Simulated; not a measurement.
Problem. The mean radii <r> (bohr) of the occupied orbitals of an atom or ion are listed with their occupations. All-electron calculation, Dirac Kohn-Sham, exchange-only PBE, spin-unpolarised, spherical densities, finite nucleus; Fermi nuclear charge, rms radius of each element as measured or else 0.836 A^(1/3) + 0.57 fm. Program: a radial shooting solver on a logarithmic mesh with Libxc functionals.

| orbital | occ. | <r> |
|---|---|---|
| 1s1/2 | 2 | 0.01529 |
| 2s1/2 | 2 | 0.06351 |
| 2p1/2 | 2 | 0.05189 |
| 2p3/2 | 4 | 0.06115 |
| 3s1/2 | 2 | 0.1629 |
| 3p1/2 | 2 | 0.1534 |
| 3p3/2 | 4 | 0.1692 |
| 3d3/2 | 4 | 0.1462 |
| 3d5/2 | 6 | 0.1509 |
| 4s1/2 | 2 | 0.3255 |
| 4p1/2 | 2 | 0.3205 |
| 4p3/2 | 2 | 0.3432 |

Name the element and its charge. Open shells, if any, fill j = l - 1/2 first.

Solution. Z = 85, astatine, charge +51: At51+ in [Ar] 3d10 4s2 4p4. The 1s radius gives Z: for a bare nucleus <r> = (2 gamma + 1)/(2Z) with gamma = sqrt(1 - (Z/c)^2), 0.01511 bohr for Z = 85, and screening makes it slightly larger (0.01529 here). The occupations add up to 34, and the charge is Z minus that.

Timing: the run behind this took 0.09 s on one thread (processor not recorded).
